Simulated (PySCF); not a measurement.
Isomers of C3H4O. All species are isolated molecules in the gas phase. One relaxed conformer stands for each flexible species; it need not be the lowest. Strings in code marks are SMILES.

Level of theory: B3LYP-D3(BJ)/def2-TZVP // M06-2X/def2-TZVP in PySCF 2.14.0. All candidates: neutral, multiplicity 1. B3LYP has the VWN-RPA correlation part, as in Gaussian. Delta-SCF ions had no search for a lower state. Excitations are Tamm–Dancoff values on a coarser integration grid. The basis has no diffuse functions, so Rydberg states are missing or too high.

```json
{
  "S1 excitation (TDA)": "5.69 eV",
  "HOMO–LUMO gap": "7.00 eV",
  "vertical ionisation energy (Delta-SCF)": "9.92 eV"
}
```

Identify which member has these values.
A) `OC1=CC1` (H–O–C–C torsion 180°)
B) `OC1C=C1` (H–O–C–C torsion 97°)
C) `C#CCO`
D) `CC=C=O`

B, `OC1C=C1` (H–O–C–C torsion 97°). The others give `CC=C=O`: 3.64 eV, 5.33 eV, 9.02 eV; `OC1=CC1` (H–O–C–C torsion 180°): 5.72 eV, 6.78 eV, 8.93 eV; `C#CCO`: 6.27 eV, 7.76 eV, 10.23 eV
